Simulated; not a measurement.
Consider the ligand exchange at the Al–C bond: `O[C]1([AlH2])CC1` + `NC(O)=S` → `NC(=S)[O][AlH2]` + `OC1CC1`.

Isolated molecules relaxed with PBE0-D4/def2-TZVP; ΔE leaves out vibrations. CCSD(T)/CBS is the MP2 limit (def2-TZVPP, def2-QZVPP) plus CCSD(T) − MP2 in def2-TZVPP, frozen cores. Functionals use def2-TZVPP. B3LYP here is the variant with VWN-RPA as its local correlation; programs differ in this. One conformer a species, not always the lowest.

```csv
level,ΔE (kcal/mol),difference from CCSD(T)/CBS
PBE-D4,-25.5,2.9
PBE0-D4,-26.7,1.7
B3LYP-D4,-29.2,-0.8
ωB97M-V,-27.7,0.7
B2PLYP,-29.5,-1.1
PBE,-25.7,2.7
r2SCAN,-27.9,0.5
PBE0,-26.8,1.6
B3LYP,-29.6,-1.2
HF/def2-TZVPP,-33.0,-4.6
SCS-MP2/def2-TZVPP,-29.2,-0.8
CCSD/def2-TZVPP,-29.3,-0.9
CCSD(T)/def2-TZVPP,-28.5,-0.1
SCS-MP2/def2-QZVPP,-29.2,-0.8
HF/CBS(def2),-33.5,-5.1
CCSD/CBS(def2),-29.1,-0.7
CCSD(T)/CBS,-28.4,0
```

Largest T1 diagnostic among the species: 0.017.

From PBE to PBE0 (25 % exact exchange), in def2-TZVPP and without D4, ΔE moves by −1.2 kcal/mol. In def2-TZVPP, CCSD(T) changes the Hartree–Fock value by +4.5 kcal/mol (the triples alone add +0.8 kcal/mol) and MP2 changes it by +4.5 kcal/mol.

CCSD(T)/CBS has its own doubt, a few kJ/mol and more with outer-core shells, so smaller differences from it don't rank the levels.

Wall-clock times of runs on species here (7 to 12 atoms): PBE-D4/def2-TZVPP single point (4 runs), 1.2 to 2.3 s each; PBE0-D4/def2-TZVP vibrational analysis (2 runs), 50 to 78 s each. They ran on 2 to 4 threads of various Arm Neoverse and Intel Xeon processors. The hosts were shared with other jobs. The program was a development build.
